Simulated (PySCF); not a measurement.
Ranking problems on computed properties.

Species are written as SMILES; each is one conformer at its optimised geometry, gas phase (atoms past krypton carry core potentials, spin–orbit coupling is left out); the electronic structure was computed with PySCF and density fitting.

Dipoles, sizes and rotational constants follow the conformer. The torsions of the flexible species, by atom-mapped SMILES:
- `[CH3:1][P:2]([CH2:3][CH2:4][PH2:5])[C:6]([CH3:7])([CH3:8])[CH3:9]`: C1–P2–C3–C4 -62°, P2–C3–C4–P5 -45°, C1–P2–C6–C7 -45°, H–P5–C4–C3 -158°, H–P5–C4–C3 -63°
- `[O:1]=[CH:2][c:3]1[cH:4][p:5][cH:6][cH:7][c:8]1[F:9]`: O1–C2–C3–C4 0°
- `[CH2:1]=[N:2][SiH2:3][N:4]([CH3:5])[CH3:6]`: C1–N2–Si3–N4 -130°, N2–Si3–N4–C5 -49°
- `[CH2:1]=[CH:2][c:3]1[cH:4][cH:5][cH:6][c:7]2[cH:8][cH:9][cH:10][cH:11][c:12]12`: C1–C2–C3–C4 -36°
- `[NH:1]=[C:2]([C:3]([F:4])([F:5])[F:6])[C:7]([F:8])([F:9])[F:10]`: N1–C2–C3–F4 -7°, N1–C2–C7–F8 111°

(1) Rank by smallest rotational constant, highest first (PBE0-D3(BJ)/def2-SVP).
A. `CP(CCP)C(C)(C)C`
B. `[Cl][InH3-]`
C. `[SiH2]1CC1`
D. `c1cc(n[se]1)C`
E. `C1[SiH2]C[SiH2]1`

(2) By how much do the two ends of that ranking differ?

(3) Rank by HOMO energy, highest first (CAM-B3LYP/def2-SVPD at PBE0-D3(BJ)/def2-SVP geometries).
A. `C=Cc1cccc2ccccc12`
B. `O=Cc1cpccc1F`
C. `CC(C)=[O]->[W](<-[C-]#[O+])(<-[C-]#[O+])(<-[C-]#[O+])(<-[C-]#[O+])<-[C-]#[O+]`
D. `C1[SiH2]C[SiH2]1`
E. `C=N[SiH2]N(C)C`

(4) Rank by HOMO–LUMO gap, highest first (CAM-B3LYP/def2-SVPD at PBE0-D3(BJ)/def2-SVP geometries).
A. `c1ccc2ccccc2c1C=C`
B. `C=N[SiH2]N(C)C`
C. `CC(C)=[O]->[W](<-[C-]#[O+])(<-[C-]#[O+])(<-[C-]#[O+])(<-[C-]#[O+])<-[C-]#[O+]`
D. `O=Cc1cpccc1F`

(5) Rank by lowest singlet excitation, highest first (TDDFT CAM-B3LYP/def2-SVPD at PBE0-D3(BJ)/def2-SVP geometries).
A. `C1[SiH2]C[SiH2]1`
B. `N(=C)[SiH2]N(C)C`
C. `O=Cc1cpccc1F`
D. `[O+]#[C-]->[Ru+2]1234(<-[SH2])(<-[C-]#[O+])<-[cH]5[cH]->1[cH]->2[cH-]->3[cH]->45`
E. `C=Cc1cccc2ccccc12`
F. `CC(C)=[O]->[W](<-[C-]#[O+])(<-[C-]#[O+])(<-[C-]#[O+])(<-[C-]#[O+])<-[C-]#[O+]`

(6) Rank by vertical ionisation energy, lowest first (ΔSCF B3LYP/def2-SVPD at PBE0-D3(BJ)/def2-SVP geometries).
A. `C1[SiH2]C1`
B. `N=C(C(F)(F)F)C(F)(F)F`
C. `[Br][Zn][Br]`
D. `Cc1cc[se]n1`

(7) Rank by static isotropic polarisability, lowest first (CAM-B3LYP/def2-SVPD at PBE0-D3(BJ)/def2-SVP geometries).
A. `C=Cc1cccc2ccccc12`
B. `O=Cc1cpccc1F`
C. `C=N[SiH2]N(C)C`
D. `C1[SiH2]C[SiH2]1`
E. `[O+]#[C-]->[Ru+2]1234(<-[SH2])(<-[C-]#[O+])<-[cH]5[cH]->1[cH]->2[cH-]->3[cH]->45`
F. `CC(C)=[O]->[W](<-[C-]#[O+])(<-[C-]#[O+])(<-[C-]#[O+])(<-[C-]#[O+])<-[C-]#[O+]`

Results:

(1) C (7.304 GHz), B (2.894 GHz), E (2.824 GHz), D (1.417 GHz), A (0.578 GHz).

(2) By 6.726 GHz, between `C1C[SiH2]1` and `CP(CCP)C(C)(C)C`.

(3) C (-7.14 eV), A (-7.26 eV), E (-7.66 eV), B (-8.64 eV), D (-8.98 eV).

(4) B (8.03 eV), D (7.17 eV), A (6.77 eV), C (6.19 eV).

(5) A (6.51 eV), E (4.31 eV), B (4.08 eV), D (3.95 eV), C (3.73 eV), F (2.98 eV).

(6) D (8.96 eV), A (9.09 eV), C (10.59 eV), B (11.74 eV).

(7) D (75.8 au), C (81.3 au), B (97.4 au), E (124.3 au), A (145.2 au), F (175.8 au).

Wall times: PBE0-D3(BJ)/def2-SVP geometry optimisation (5 runs, 5 to 27 atoms), 5.2 s to 4.9 min each on one thread; TDDFT B3LYP/def2-SVPD (4 runs, 3 to 11 atoms), 15 s to 2 min each on one thread; TDDFT CAM-B3LYP/def2-SVPD (6 runs, 12 to 22 atoms), 53 s to 5.9 min each on 1 to 2 threads. They ran on various AMD EPYC, Arm Neoverse and Intel Xeon processors (where recorded). Each time covers all that its run computed. Some hosts were shared with other jobs.
